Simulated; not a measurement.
Species: C IV. Configuration: [He] 2s1 (the NIST ground configuration).

Method: scalar-relativistic Kohn-Sham, PBE, spin-polarised, spherical densities, point nucleus; open shells are filled with parallel spins first; computed with a radial shooting solver on a logarithmic mesh with Libxc functionals.

Energy parts (hartree):
part                     energy
total                 -34.74608
kinetic                34.72185
electron-nucleus      -74.86192
Hartree                 9.34484
exchange-correlation   -3.95085

Orbitals (lengths in bohr, moments of r in powers of bohr; r(max) is where P^2 peaks):
| orbital | occ. | eigenvalue (hartree) | r(max) | <r^4> |
|---|---|---|---|---|
| 1s up | 1 | -12.20756 | 0.1736 | 0.02531 |
| 1s down | 1 | -12.16723 | 0.1737 | 0.02510 |
| 2s up | 1 | -2.12096 | 1.076 | 6.051 |
| 2p up | 0 | -1.82025 | 0.9541 | 5.640 |

The highest occupied level is 2s up at -57.714 eV. Summed over all electrons, <r^2> = 2.089 bohr^2, which gives a Langevin (diamagnetic) susceptibility term of -1.65 x 10^-6 cm^3/mol. The density falls to 0.001 e/bohr^3 at r = 2.44 bohr. Spin moment in Bohr magnetons: 1.

The run behind this took 0.09 s on one thread (processor not recorded).
